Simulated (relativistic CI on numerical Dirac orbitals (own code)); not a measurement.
# Level scheme of At⁷¹⁺

Computed by Dirac-Coulomb-Breit CI, KLI orbitals optimised for each configuration, model QED, unscaled Slater integrals (own radial code, finite nucleus).

Configurations in the expansion (outside the closed core [Ne]): 3s²3p², 3s²3p3d, 3s3p³, 3s²3d², 3p⁴, 3s3p²3d, 3p²3d², 3s3p3d², 3p³3d, 3s²3d4s, 3s²3d4p, 3s²3p4s, 3s3p3d4s, 3p³4s, 3s3p3d4p, 3s²3p4p. Levels of other configurations are missing.

The lowest level is 3s²3p² ³P0, with 68 % of that term; Hund's rules for 3s²3p² give ³P with J = 0, in agreement.

| No. | Configuration | Term | J | E (eV) | % | Next component (%) | Landé g | jj configuration (%) |
| --- | --- | --- | --- | --- | --- | --- | --- | --- |
| 1 | 3s²3p² | ³P | 0 | 0.00 | 68 | 32 ¹S |  | 3p1/2^2 (100) |
| 2 | 3s²3p² | ³P | 1 | 690.36 | 100 |  | 1.484 | 3p1/2 3p3/2 (100) |
| 3 | 3s²3p² | ¹D | 2 | 701.26 | 65 | 34 ³P | 1.152 | 3p1/2 3p3/2 (100) |
| 4 | 3s3p³ | ³P° | 2 | 903.76 | 48 | 25 ⁵S° | 1.498 | 3s 3p3/2 (97) |
| 5 | 3s3p³ | ³D° | 1 | 934.60 | 25 | 24 ¹P° | 1.043 | 3s 3p3/2 (77) |
| 6 | 3s²3p3d | ³F° | 2 | 952.69 | 74 | 19 ¹D° | 0.750 | 3p1/2 3d3/2 (99) |
| 7 | 3s²3p3d | ³D° | 1 | 1010.09 | 40 | 24 ¹P° | 0.891 | 3p1/2 3d3/2 (77) |
| 8 | 3s²3p3d | ³P° | 2 | 1131.18 | 47 | 34 ³D° | 1.276 | 3p1/2 3d5/2 (98) |
| 9 | 3s²3p3d | ³F° | 3 | 1133.41 | 49 | 29 ¹F° | 1.096 | 3p1/2 3d5/2 (99) |
| 10 | 3s3p²3d | ³D | 1 | 1171.77 | 46 | 36 ⁵F | 0.454 | 3s 3p1/2^2 3d3/2 (100) |
| 11 | 3s3p²3d | ³D | 2 | 1180.97 | 30 | 16 ⁵F | 1.106 | 3s 3p1/2^2 3d3/2 (99) |
| 12 | 3s3p²3d | ³D | 3 | 1344.93 | 37 | 18 ⁵D | 1.330 | 3s 3p1/2^2 3d5/2 (99) |
| 13 | 3s3p²3d | ³F | 2 | 1362.04 | 26 | 25 ³D | 1.030 | 3s 3p1/2^2 3d5/2 (99) |
| 14 | 3s²3p² | ³P | 2 | 1400.63 | 65 | 34 ¹D | 1.309 | 3p3/2^2 (99) |
| 15 | 3s²3p² | ¹S | 0 | 1424.99 | 67 | 32 ³P |  | 3p3/2^2 (99) |
| 16 | 3s3p³ | ³D° | 2 | 1581.00 | 49 | 45 ⁵S° | 1.522 | 3s 3p1/2 3p3/2^2 (95) |
| 17 | 3s3p³ | ³D° | 3 | 1604.48 | 95 | 3 3s²3p3d ³F° | 1.305 | 3s 3p1/2 3p3/2^2 (95) |
| 18 | 3s3p³ | ³P° | 0 | 1616.39 | 82 | 17 3s²3p3d ³P° |  | 3s 3p1/2 3p3/2^2 (82) |
| 19 | 3s3p³ | ¹D° | 2 | 1633.27 | 51 | 15 3s²3p3d ³D° | 1.087 | 3s 3p1/2 3p3/2^2 (66) |
| 20 | 3s3p³ | ³P° | 1 | 1635.27 | 29 | 19 ³D° | 1.256 | 3s 3p1/2 3p3/2^2 (77) |
| 21 | 3s3p³ | ³P° | 1 | 1650.58 | 30 | 29 ³S° | 1.325 | 3s 3p1/2 3p3/2^2 (98) |
| 22 | 3s²3p3d | ³F° | 3 | 1688.39 | 47 | 38 ¹F° | 1.069 | 3p3/2 3d3/2 (95) |
| 23 | 3s²3p3d | ³P° | 1 | 1697.70 | 42 | 30 ³D° | 1.117 | 3p3/2 3d3/2 (77) |
| 24 | 3s²3p3d | ³D° | 2 | 1698.48 | 35 | 24 3s3p³ ¹D° | 1.053 | 3p3/2 3d3/2 (63) |
| 25 | 3s²3p3d | ³P° | 0 | 1698.51 | 82 | 17 3s3p³ ³P° |  | 3p3/2 3d3/2 (82) |
| 26 | 3s²3p3d | ³F° | 4 | 1813.44 | 99 |  | 1.232 | 3p3/2 3d5/2 (99) |
| 27 | 3s²3p3d | ³P° | 2 | 1826.16 | 43 | 43 ¹D° | 1.213 | 3p3/2 3d5/2 (98) |
| 28 | 3s3p²3d | ⁵F | 2 | 1827.39 | 31 | 19 ³F | 1.123 | 3s 3p1/2 3p3/2 3d3/2 (80) |
| 29 | 3s3p²3d | ⁵D | 0 | 1833.72 | 76 | 16 ³P |  | 3s 3p1/2 3p3/2 3d3/2 (96) |
| 30 | 3s3p²3d | ⁵D | 1 | 1836.77 | 49 | 23 ⁵F | 1.109 | 3s 3p1/2 3p3/2 3d3/2 (100) |
| 31 | 3s3p²3d | ⁵F | 3 | 1844.03 | 41 | 36 ³F | 1.115 | 3s 3p1/2 3p3/2 3d3/2 (98) |
| 32 | 3s²3p3d | ³D° | 3 | 1851.38 | 64 | 33 ¹F° | 1.204 | 3p3/2 3d5/2 (97) |
| 33 | 3p⁴ | ³P | 2 | 1856.35 | 35 | 18 ¹D | 1.218 | 3p3/2^2 (53) |
| 34 | 3s²3p3d | ¹P° | 1 | 1864.46 | 62 | 26 ³P° | 1.069 | 3p3/2 3d5/2 (98) |
| 35 | 3s3p²3d | ³G | 4 | 1865.35 | 32 | 28 ³F | 1.138 | 3s 3p1/2 3p3/2 3d3/2 (97) |
| 36 | 3p⁴ | ¹S | 0 | 1874.03 | 43 | 23 ³P |  | 3p3/2^2 (67) |
| 37 | 3s3p²3d | ³F | 2 | 1881.28 | 54 | 12 ³P | 0.905 | 3s 3p1/2 3p3/2 3d3/2 (86) |
| 38 | 3s3p²3d | ³D | 3 | 1891.09 | 32 | 18 ¹F | 1.213 | 3s 3p1/2 3p3/2 3d3/2 (97) |
| 39 | 3s3p²3d | ³P | 1 | 1896.75 | 28 | 25 ⁵P | 1.593 | 3s 3p1/2 3p3/2 3d3/2 (98) |
| 40 | 3s3p²3d | ³G | 3 | 1901.43 | 40 | 24 ³F | 0.968 | 3s 3p1/2 3p3/2 3d3/2 (99) |
| 41 | 3s3p²3d | ³D | 2 | 1901.93 | 27 | 18 ⁵P | 1.329 | 3s 3p1/2 3p3/2 3d3/2 (83) |
| 42 | 3s3p²3d | ³D | 1 | 1902.77 | 47 | 15 ¹P | 0.849 | 3s 3p1/2 3p3/2 3d3/2 (99) |
| 43 | 3s3p²3d | ³F | 2 | 1934.30 | 28 | 16 3s²3d² ³F | 0.961 | 3s 3p1/2 3p3/2 3d3/2 (66) |
| 44 | 3s3p²3d | ³D | 1 | 1936.20 | 41 | 24 ¹P | 0.976 | 3s 3p1/2 3p3/2 3d3/2 (97) |
| 45 | 3s3p²3d | ³P | 0 | 1939.87 | 44 | 20 3s²3d² ³P |  | 3s 3p1/2 3p3/2 3d3/2 (46) |
| 46 | 3s²3d² | ³F | 2 | 1986.13 | 44 | 16 ¹D | 0.846 | 3d3/2^2 (61) |
| 47 | 3s3p²3d | ⁵D | 4 | 1987.43 | 46 | 35 ⁵F | 1.374 | 3s 3p1/2 3p3/2 3d5/2 (99) |
| 48 | 3s3p²3d | ³P | 2 | 2013.34 | 33 | 16 ⁵D | 1.347 | 3s 3p1/2 3p3/2 3d5/2 (96) |
| 49 | 3s3p²3d | ³G | 5 | 2015.80 | 62 | 38 ⁵F | 1.256 | 3s 3p1/2 3p3/2 3d5/2 (100) |
| 50 | 3s²3d² | ³P | 0 | 2017.51 | 44 | 27 3s3p²3d ³P |  | 3d3/2^2 (67) |
| 51 | 3s3p²3d | ³F | 3 | 2024.89 | 41 | 28 ⁵P | 1.289 | 3s 3p1/2 3p3/2 3d5/2 (98) |
| 52 | 3s3p²3d | ³D | 3 | 2037.89 | 63 | 11 ¹F | 1.281 | 3s 3p1/2 3p3/2 3d5/2 (97) |
| 53 | 3s3p²3d | ³P | 1 | 2039.24 | 35 | 30 ³D | 1.157 | 3s 3p1/2 3p3/2 3d5/2 (97) |
| 54 | 3s3p²3d | ³F | 4 | 2042.19 | 43 | 33 ¹G | 1.165 | 3s 3p1/2 3p3/2 3d5/2 (94) |
| 55 | 3s3p²3d | ¹D | 2 | 2046.70 | 34 | 21 ³P | 1.108 | 3s 3p1/2 3p3/2 3d5/2 (93) |
| 56 | 3s3p²3d | ³D | 3 | 2055.12 | 39 | 22 ³F | 1.182 | 3s 3p1/2 3p3/2 3d5/2 (89) |
| 57 | 3s3p²3d | ³F | 4 | 2058.94 | 50 | 27 ³G | 1.146 | 3s 3p1/2 3p3/2 3d5/2 (87) |
| 58 | 3s3p²3d | ³D | 1 | 2061.66 | 35 | 26 ¹P | 0.982 | 3s 3p1/2 3p3/2 3d5/2 (89) |
| 59 | 3s3p²3d | ³S | 1 | 2076.75 | 26 | 22 ¹P | 1.277 | 3s 3p1/2 3p3/2 3d5/2 (90) |
| 60 | 3s3p²3d | ³D | 2 | 2078.33 | 22 | 21 ³P | 1.167 | 3s 3p1/2 3p3/2 3d5/2 (77) |
| 61 | 3s3p²3d | ¹F | 3 | 2078.33 | 36 | 29 ³F | 1.095 | 3s 3p1/2 3p3/2 3d5/2 (84) |
| 62 | 3s3p²3d | ³P | 0 | 2080.25 | 48 | 41 ¹S |  | 3s 3p1/2 3p3/2 3d5/2 (90) |
| 63 | 3s3p²3d | ³D | 2 | 2089.99 | 34 | 30 ³P | 1.165 | 3s 3p1/2 3p3/2 3d5/2 (97) |
| 64 | 3s3p3d² | ⁵G° | 2 | 2092.37 | 18 | 17 ³F° | 0.848 | 3p3/2 3d3/2 (52) |
| 65 | 3p³3d | ³P° | 0 | 2110.89 | 49 | 18 ⁵D° |  | 3p3/2 3d3/2 (77) |
| 66 | 3p³3d | ³F° | 3 | 2118.18 | 19 | 16 ³G° | 1.030 | 3p3/2 3d3/2 (70) |
| 67 | 3p³3d | ³D° | 1 | 2119.79 | 31 | 24 ³P° | 1.050 | 3p3/2 3d3/2 (88) |
| 68 | 3s3p3d² | ⁵G° | 2 | 2120.52 | 38 | 22 ³F° | 0.685 | 3s 3p1/2 3d3/2^2 (64) |
| 69 | 3s²3d² | ³F | 3 | 2125.79 | 72 | 11 3s3p²3d ³F | 1.071 | 3d3/2 3d5/2 (72) |
| 70 | 3s²3d² | ¹G | 4 | 2137.57 | 62 | 22 ³F | 1.059 | 3d3/2 3d5/2 (84) |

Energies count from the lowest computed level; ° marks odd parity. Filled j subshells are mostly left out of the jj labels.

The mean weight of the leading LS term, summed over parents, in these 70 levels is 47 %, and that of the leading jj configuration (from the same eigenvectors) 88 %, so jj coupling describes them better and the LS labels are nominal.

At this charge energies of transitions that change n are usually good to better than 1 %, and those within a shell (Δn = 0) to a few per cent.

LS names give the leading component of a level, which can be under half, so a name can repeat, a term be missing and a line seem to break the LS rules.

The run behind this took 1.1 s of wall time on one thread (processor not recorded).
